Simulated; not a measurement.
Bk XIII, 85 electrons, occupied as [Hg] 5f3 6p2. All-electron calculation, Dirac Kohn-Sham, exchange-only PBE, spin-unpolarised, spherical densities, finite nucleus; open shells fill j = l - 1/2 first; Fermi nuclear charge, rms radius 5.82 fm (estimated from 0.836 A^(1/3) + 0.57 fm). Program: a radial shooting solver on a logarithmic mesh with Libxc functionals.

Spin-orbit splittings of the eigenvalues, e(l+1/2) - e(l-1/2), with zeta = 2 splitting/(2l+1) and mean radii in bohr:

shell  occ.  splitting (eV)  zeta (eV)  <r> j=l-1/2  <r> j=l+1/2
2p        6            4996       3331      0.04177      0.05270
3p        6            1167      778.1       0.1271       0.1466
3d       10           229.3      91.74       0.1260       0.1317
4p        6           312.8      208.6       0.2908       0.3286
4d       10           56.48      22.59       0.3231       0.3341
4f       14           15.40      4.400       0.3183       0.3236
5p        6           80.54      53.70       0.6168       0.6922
5d       10           12.54      5.017       0.7510       0.7745
5f        3           2.326     0.6644       0.9391       0.9519
6p        2           20.98      13.98        1.255        1.386

The calculation behind this needed 0.19 s (wall time) on one thread (processor not recorded).
